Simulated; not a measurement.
Effect of the nuclear size on the rutherfordium ion Rf8+, [Rn] 5f10. All-electron calculation, Dirac Kohn-Sham, relativistic LDA (MacDonald-Vosko exchange, VWN5 correlation), spin-unpolarised, spherical densities, finite nucleus; open shells fill j = l - 1/2 first; Fermi nuclear charge, rms radius 5.95 fm. Program: a radial shooting solver on a logarithmic mesh with Libxc functionals. The rms radius is varied about that value; shifts are against it.

rms radius (fm) = 4.8459: total energy shift (eV) -407; density at nucleus (e/bohr^3) 1.969e+07; 1s1/2 shift (meV) -150000; 2s1/2 shift (meV) -28900; 5p1/2 shift (meV) -60.8; 6s1/2 shift (meV) -131; 6p1/2 shift (meV) -10.9; 6p3/2 shift (meV) 8.14; 7s1/2 (empty) shift (meV) -37.4
rms radius (fm) = 5.4234: total energy shift (eV) -197; density at nucleus (e/bohr^3) 1.807e+07; 1s1/2 shift (meV) -72500; 2s1/2 shift (meV) -14000; 5p1/2 shift (meV) -29.6; 6s1/2 shift (meV) -63.4; 6p1/2 shift (meV) -5.30; 6p3/2 shift (meV) 3.95; 7s1/2 (empty) shift (meV) -18.1
rms radius (fm) = 5.9532: total energy shift (eV) 0; density at nucleus (e/bohr^3) 1.683e+07; 1s1/2 shift (meV) 0.000; 2s1/2 shift (meV) 0.000; 5p1/2 shift (meV) 0.000; 6s1/2 shift (meV) 0.000; 6p1/2 shift (meV) 0.000; 6p3/2 shift (meV) 0.000; 7s1/2 (empty) shift (meV) 0.000
rms radius (fm) = 6.239: total energy shift (eV) 108; density at nucleus (e/bohr^3) 1.624e+07; 1s1/2 shift (meV) 39800; 2s1/2 shift (meV) 7670; 5p1/2 shift (meV) 16.3; 6s1/2 shift (meV) 34.7; 6p1/2 shift (meV) 2.92; 6p3/2 shift (meV) -2.17; 7s1/2 (empty) shift (meV) 9.94
rms radius (fm) = 6.8581: total energy shift (eV) 346; density at nucleus (e/bohr^3) 1.511e+07; 1s1/2 shift (meV) 128000; 2s1/2 shift (meV) 24600; 5p1/2 shift (meV) 52.4; 6s1/2 shift (meV) 111; 6p1/2 shift (meV) 9.40; 6p3/2 shift (meV) -6.94; 7s1/2 (empty) shift (meV) 31.8

Slopes of the eigenvalues against <r^2> in GHz/fm^2, as finite differences over the two radii next to the reference (eigenvalue slopes, not the field-shift constants of lines): 1s1/2 2860000, 2s1/2 551000, 5p1/2 1170, 6s1/2 2490, 6p1/2 209, 6p3/2 -155, 7s1/2 (empty) 713.

Timing: 5 timed runs behind this needed 0.19 s of wall time each, on one thread (processor not recorded).
